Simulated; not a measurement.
One start relaxed at several levels (unnamed code in def2-TZVP with def2 ECPs; correlated levels with the program's default frozen cores; the program runs unrestricted): [PbI]+, multiplicity 3.

```xyz
2

Pb    -0.8519    -0.6826    -0.7195
I      0.8519     0.6826     0.7195
```
Charge +1, spin multiplicity 3.

MP2 started from a stationary point reached with r2SCANh/def2-TZVP with def2 ECPs; CCSD(T) started from a stationary point reached with r2SCANh/def2-TZVP with def2 ECPs. Bonds are judged by distance (1.2 times the sum of covalent radii, 1.32 for bridging hydrogen, 1.5 where pieces are held stiffly; atoms across a flat four-ring of two O, N, S or halogen bridges, and doubly bridged s-block atoms, are not joined).

The multiplicity alone is fixed; the levels may sit in different spatial states.

```csv
level,first stationary point,lowering from it (kcal/mol),final structure,point group,I–Pb bonds (Å),lowest mode (cm⁻¹),"rough cost (core-s, shared machine)"
r2SCANh,minimum,0.0,same bonds,C∞v,3.124,102,200
CAM-B3LYP,minimum,0.0,same bonds,C∞v,3.164,96,90
MP2,minimum,0.0,same bonds,C∞v,3.134,100,200 (from a pre-relaxed start)
CCSD(T),minimum,0.0,same bonds,C∞v,3.162,97,6000 (from a pre-relaxed start)
```

Spin–orbit coupling is left out, which matters for heavy atoms.
r2SCANh: At this level the state lies 55.4 kcal/mol above the end found at multiplicity 1.
r2SCANh: At the end point <S²> = 2.01.
CAM-B3LYP: At this level the state lies 52.7 kcal/mol above the end found at multiplicity 1.
CAM-B3LYP: At the end point <S²> = 2.00.
MP2: At this level the state lies 58.7 kcal/mol above the end found at multiplicity 1.
MP2, CCSD(T): At the end point <S²> of the reference = 2.02.
CCSD(T): At this level the state lies 55.2 kcal/mol above the end found at multiplicity 1.
CCSD(T): Frozen orbitals beyond the core potentials: 8.
